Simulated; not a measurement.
Born–Oppenheimer molecular dynamics of BClH5OP (9 atoms, charge 0, multiplicity 1). It starts at the highest image of a converged band. Of that band: Neighbouring images differ by up to 1.4 eV, so the band resolves the path poorly. A vibrational analysis at the climbing image gives one clearly imaginary mode, 1139i cm⁻¹: a first-order saddle point.

Theory: RKS revPBE-D4/6-31G*.

```
ensemble                      : NVE (velocity Verlet)
time step                     : 0.5 fs
steps asked                   : 200
starting velocities drawn for : 300 K
seed                          : 10291
```

First frame:

```xyz
9
Properties=species:S:1:pos:R:3
B 0.255 0.252 0.264
O -0.155 -0.309 1.658
H -1.112 -0.527 1.626
Cl 1.772 -0.487 -0.357
H -0.667 0.368 -0.501
P 0.581 2.414 1.048
H 1.970 2.260 0.788
H 0.150 2.748 -0.267
H -0.008 0.971 1.688
```

(1) What does the run give?

(2) What happens to the structure?

(3) How do temperature and energy run in time?

## Answers

(1) The run went to its last step.

```yaml
steps_done: 200
time_covered: 100 fs
mean_temperature_over_the_second_half: 611 K
spread_of_the_potential_energy_over_the_second_half: 17.8 meV per atom
mean_potential_energy_of_the_second_half_above_the_start: -31.3 meV per atom
```

The conserved energy stayed within 0.14 meV per atom of its start (net change -0.0013 meV per atom), so the integration is sound. The kinetic energy rose, since the run started high on the potential surface and went downhill. It ends in pieces (BClH3P + H2O), so much of that is their flight and rotation, not heat. A run of 0.1 ps of so small a system gives no equilibrium averages. The orbitals stay closed-shell, which can raise the energy where a bond breaks towards radicals; this wasn't checked here.

(2) Between its relaxed ends the band would form B1–P6, O2–H9 and break P6–H9. These pairs go: B1–P6 2.32 → 1.99 Å, O2–H9 1.29 → 1.01 Å, P6–H9 1.69 → 3.04 Å. In the last frame they stand as after the step (other bonds may differ from the relaxed reactants and products). Also parted: B1–O2 1.56 → 2.31 Å. It ends as BClH3P + H2O. Pairs count as bonded within 1.25 times the sum of covalent radii (0.12 Å more for H–H). Another seed would give other details.

(3) 
```
time (fs)  T (K)  potential energy less start (eV)  conserved less start (meV/atom)
        0    300                             0.000                             0.00
        5    205                             0.086                             0.03
       10    142                             0.143                             0.04
       15    187                             0.102                             0.02
       20    159                             0.128                             0.02
       25    130                             0.155                             0.03
       30    183                             0.107                             0.04
       35    344                            -0.040                             0.00
       40    679                            -0.343                            -0.07
       45   1014                            -0.646                            -0.02
       50   1141                            -0.762                            -0.11
       55    761                            -0.418                            -0.08
       60    447                            -0.134                            -0.06
       65    639                            -0.308                            -0.12
       70    749                            -0.407                            -0.06
       75    739                            -0.398                            -0.06
       80    561                            -0.236                             0.00
       85    303                            -0.002                             0.07
       90    446                            -0.131                             0.03
       95    647                            -0.314                            -0.01
      100    553                            -0.229                             0.00
```

Run time: 9.5 min on 1 thread of Arm Neoverse V1 (shared host), peak memory 0.12 GiB.
